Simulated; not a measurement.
Input (B3LYP-D3(BJ)/def2-TZVP):

Input:
```yaml
crystal:
  periodic: [false, false, false]
  atoms:
    - {symbol: Cl, position_ang: [1.50131073, -0.03829263, -0.68428804]}
    - {symbol: C, position_ang: [0.00329219, 0.26038518, 0.04580483]}
    - {symbol: Br, position_ang: [-1.49956686, -0.66206323, -0.55133025]}
    - {symbol: H, position_ang: [0.01137359, 0.49934296, 1.09597440]}
basis:
  gaussian:
    orbitals: def2-TZVP
hamiltonian:
  xc: b3lyp
  dispersion: d3bj
magnetization: {spin_polarized: true, initial_magnetization: 1}
relax: {f_tol: 0.002, max_steps: 150}
```

End of the output:

```
integrals: 0.05 GiB planned
900 factors; their error is unknown
mean field: 0.64 GiB planned
mean field evaluation 32: about -83622.5040 eV, gradient 2.3e-5 eV
mean field -83622.50402067 eV, -3073.0703413904 hartree, gradient 2.3e-5 eV, S^2 0.754985; 0 other end points of the search recorded, 0 dependent functions left out
the calculation of the forces begins
reference -83622.50423843 eV, -3073.0703493933 hartree; 30, 29 occupied and 92, 93 virtual orbitals, 900 factors
relax step   3: F+E_penalty+E_count = -83622.67303026 eV  Δ(F+E_penalty+E_count) = -7.006e-4 eV  max|allowed force component| = 5.690e-2 eV/Å  Δτ_max = 0.0116 Å  (35 SCF iters, accepted)
these checks for a lower state are left out or cut short: starts, cluster_reference, orbital_swaps, neighbouring_geometries, increment
integrals: 0.05 GiB planned
900 factors; their error is unknown
mean field: 0.64 GiB planned
mean field -83622.50405909 eV, -3073.0703428024 hartree, gradient 2.3e-5 eV, S^2 0.754973; 0 other end points of the search recorded, 0 dependent functions left out
the calculation of the forces begins
reference -83622.50427683 eV, -3073.0703508042 hartree; 30, 29 occupied and 92, 93 virtual orbitals, 900 factors
relax step   4: F+E_penalty+E_count = -83622.67309233 eV  Δ(F+E_penalty+E_count) = -6.207e-5 eV  max|allowed force component| = 3.192e-2 eV/Å  Δτ_max = 0.0021 Å  (36 SCF iters, accepted)
these checks for a lower state are left out or cut short: starts, cluster_reference, orbital_swaps, neighbouring_geometries, increment
integrals: 0.05 GiB planned
900 factors; their error is unknown
mean field: 0.64 GiB planned
mean field -83622.50412642 eV, -3073.0703452768 hartree, gradient 2.3e-5 eV, S^2 0.754969; 0 other end points of the search recorded, 0 dependent functions left out
the calculation of the forces begins
reference -83622.50434419 eV, -3073.0703532796 hartree; 30, 29 occupied and 92, 93 virtual orbitals, 900 factors
relax step   5: F+E_penalty+E_count = -83622.67313051 eV  Δ(F+E_penalty+E_count) = -3.818e-5 eV  max|allowed force component| = 1.010e-2 eV/Å  Δτ_max = 0.0019 Å  (36 SCF iters, accepted)
these checks for a lower state are left out or cut short: starts, cluster_reference, orbital_swaps, neighbouring_geometries, increment
integrals: 0.05 GiB planned
900 factors; their error is unknown
mean field: 0.64 GiB planned
mean field -83622.50412843 eV, -3073.0703453507 hartree, gradient 2.3e-5 eV, S^2 0.754971; 0 other end points of the search recorded, 0 dependent functions left out
the calculation of the forces begins
reference -83622.50434619 eV, -3073.0703533533 hartree; 30, 29 occupied and 92, 93 virtual orbitals, 900 factors
relax step   6: F+E_penalty+E_count = -83622.67313233 eV  Δ(F+E_penalty+E_count) = -1.813e-6 eV  max|allowed force component| = 7.764e-4 eV/Å  Δτ_max = 0.0006 Å  (36 SCF iters, accepted)
integrals: 0.05 GiB planned
900 factors; their error is unknown
mean field: 0.64 GiB planned
mean field evaluation 64: about -83622.1235 eV, gradient 1.2e0 eV
mean field -83622.50412843 eV, -3073.0703453507 hartree, gradient 2.3e-5 eV, S^2 0.754971; 1 other end points of the search recorded, 0 dependent functions left out
the calculation of the forces begins
reference -83622.50434619 eV, -3073.0703533533 hartree; 30, 29 occupied and 92, 93 virtual orbitals, 900 factors
Total energy: -83622.67335009 eV, -3073.0765641320 hartree
Atom 0 at     1.510832    -0.029771    -0.689471 Å, force    -0.000473    -0.000005     0.000472 eV/Å
Atom 1 at     0.006373     0.235619     0.056275 Å, force    -0.000086     0.000331    -0.000225 eV/Å
Atom 2 at    -1.514239    -0.661158    -0.558959 Å, force    -0.000217    -0.000358    -0.000384 eV/Å
Atom 3 at     0.013443     0.514682     1.098316 Å, force     0.000776     0.000032     0.000136 eV/Å
Dipole moment:     0.008465     0.031724     0.170126 e Å
```
